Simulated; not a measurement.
**Molecular dynamics of Si16P**

The input (input.yaml):

```yaml
accuracy: low
crystal:
  lattice:
    - [0.0, 5.43, 5.43]
    - [5.43, 0.0, 5.43]
    - [5.43, 5.43, 0.0]
  atoms:
    - { symbol: Si, position: [-0.00048609, -0.00121166, -0.0013369] }
    - { symbol: Si, position: [0.12252245, 0.12270127, 0.12272921] }
    - { symbol: Si, position: [-0.00432233, -0.00415201, 0.50475543] }
    - { symbol: Si, position: [0.12424704, 0.12427801, 0.62773016] }
    - { symbol: Si, position: [-0.00434911, 0.50476611, -0.00415057] }
    - { symbol: Si, position: [0.12421546, 0.62783984, 0.12425459] }
    - { symbol: Si, position: [-0.00266216, 0.50310858, 0.50311749] }
    - { symbol: Si, position: [0.12754047, 0.62421286, 0.62422656] }
    - { symbol: Si, position: [0.5048206, -0.0043385, -0.00431034] }
    - { symbol: Si, position: [0.62848491, 0.12407581, 0.12408398] }
    - { symbol: Si, position: [0.50322638, -0.00273068, 0.50329974] }
    - { symbol: Si, position: [0.62409918, 0.12779525, 0.624206] }
    - { symbol: Si, position: [0.50325363, 0.50331819, -0.00273996] }
    - { symbol: Si, position: [0.624094, 0.62418709, 0.12783825] }
    - { symbol: Si, position: [0.50009508, 0.50029924, 0.50033402] }
    - { symbol: Si, position: [0.62455655, 0.62454469, 0.62454407] }
    - { symbol: P, position: [0.24819235, 0.24638552, 0.24608316] }
magnetization:
  spin_polarized: true
basis:
  ecutwfc: 420.0
kpoints:
  mp_grid: { grid: [2, 2, 2] }
hamiltonian:
  xc: pbe
  dispersion: d3bj
  pseudopotentials: { kind: paw, paw: { folder: soft_1 } }
scf:
  occupations: { method: fermi_dirac, width: 0.05 }
  lower_state_search: "off"
  convergence: { dr2_threshold: 0.1 }
  max_iter: 76
md:
  timestep: 3.0
  n_steps: 200
  ensemble: nvt_langevin
  temperature: 1200.0
  initial_velocities: maxwell_boltzmann
  seed: 586930
  friction: 0.02
```

Run as:

```bash
$ dft run input.yaml --threads 1 --pin off --max-ram 3072MiB --backend cpu --events-out ev --progress --plain --runs-dir out
```

It starts from a partly relaxed structure (largest force component 0.08 eV/Å).

Output, in part (warnings, step lines):

```
WARN: F and its Harris–Foulkes estimate disagree by 2.21e-2 eV at the final density (on a DFT+U run the figure also counts the on-site term, by absolute value) — the energy may not be reliable. Consider tightening scf.convergence.
WARN: F and its Harris–Foulkes estimate disagree by 4.35e-2 eV at the final density (on a DFT+U run the figure also counts the on-site term, by absolute value) — the energy may not be reliable. Consider tightening scf.convergence.
WARN: F and its Harris–Foulkes estimate disagree by 1.98e-2 eV at the final density (on a DFT+U run the figure also counts the on-site term, by absolute value) — the energy may not be reliable. Consider tightening scf.convergence.
WARN: F and its Harris–Foulkes estimate disagree by 3.17e-2 eV at the final density (on a DFT+U run the figure also counts the on-site term, by absolute value) — the energy may not be reliable. Consider tightening scf.convergence.
WARN: F and its Harris–Foulkes estimate disagree by 4.07e-2 eV at the final density (on a DFT+U run the figure also counts the on-site term, by absolute value) — the energy may not be reliable. Consider tightening scf.convergence.
WARN: F and its Harris–Foulkes estimate disagree by 4.36e-2 eV at the final density (on a DFT+U run the figure also counts the on-site term, by absolute value) — the energy may not be reliable. Consider tightening scf.convergence.
md step     0: t =     0.00 fs  T =  1129.4 K  F+E_penalty+E_count = -10930.08719759 eV  E_kin = 2.481792 eV  (8 SCF iters)
[... lines left out ...]
```

The steps, from the saved trajectory:

| time (fs) | T (K) | potential energy less start (eV) |
| --- | --- | --- |
| 0 | 1129 | 0.000 |
| 18 | 833 | 1.652 |
| 36 | 1213 | 1.867 |
| 54 | 1277 | 2.114 |
| 72 | 1209 | 2.576 |
| 90 | 1008 | 3.404 |
| 108 | 1383 | 2.673 |
| 126 | 1156 | 2.780 |
| 144 | 1081 | 2.088 |
| 162 | 1781 | 2.072 |
| 180 | 1108 | 2.707 |
| 198 | 1863 | 1.880 |
| 216 | 942 | 2.938 |
| 234 | 1205 | 2.852 |
| 252 | 1108 | 2.302 |
| 270 | 1423 | 2.265 |
| 288 | 1155 | 2.184 |
| 306 | 1096 | 2.219 |
| 324 | 1310 | 1.671 |
| 342 | 1131 | 2.072 |
| 360 | 1262 | 2.178 |
| 378 | 1150 | 1.810 |
| 396 | 1122 | 2.291 |
| 414 | 1295 | 2.428 |
| 432 | 1187 | 2.506 |
| 450 | 1148 | 2.169 |
| 468 | 1191 | 2.793 |
| 486 | 1490 | 2.737 |
| 504 | 1203 | 3.081 |
| 522 | 1161 | 3.096 |
| 540 | 1164 | 2.648 |
| 558 | 1541 | 2.254 |
| 576 | 1621 | 1.971 |
| 594 | 1402 | 1.688 |

All steps were run. A run of 0.6 ps of so small a system gives no equilibrium averages. The SCF threshold is loose, so the forces are noisy. Limits of this set-up: coarse k mesh, a small cell, in which the defect meets its images, low accuracy level.

Mean squared displacements from the first frame to the last, about the centre of mass: Si 0.26 Å², P 2.94 Å².

Last frame:

```xyz
17
Lattice="0.0000 5.4300 5.4300 5.4300 0.0000 5.4300 5.4300 5.4300 0.0000" Properties=species:S:1:pos:R:3
Si -0.452 -0.349 0.196
Si 0.535 1.306 1.577
Si 1.783 2.824 0.574
Si 3.614 4.041 1.701
Si 1.307 -0.448 2.910
Si 2.606 0.404 4.848
Si 4.897 2.818 3.462
Si 5.824 4.279 5.043
Si -1.120 2.324 2.856
Si 0.541 3.768 4.152
Si 1.937 5.235 2.895
Si 2.979 6.646 4.419
Si 1.980 2.591 5.569
Si 2.971 3.835 7.188
Si 4.320 5.739 6.037
Si 5.992 6.990 7.197
P 3.113 1.317 2.900
```

Time of the run: 14 min on 1 thread of Arm Neoverse V2, on a shared host, peak memory 0.63 GiB.
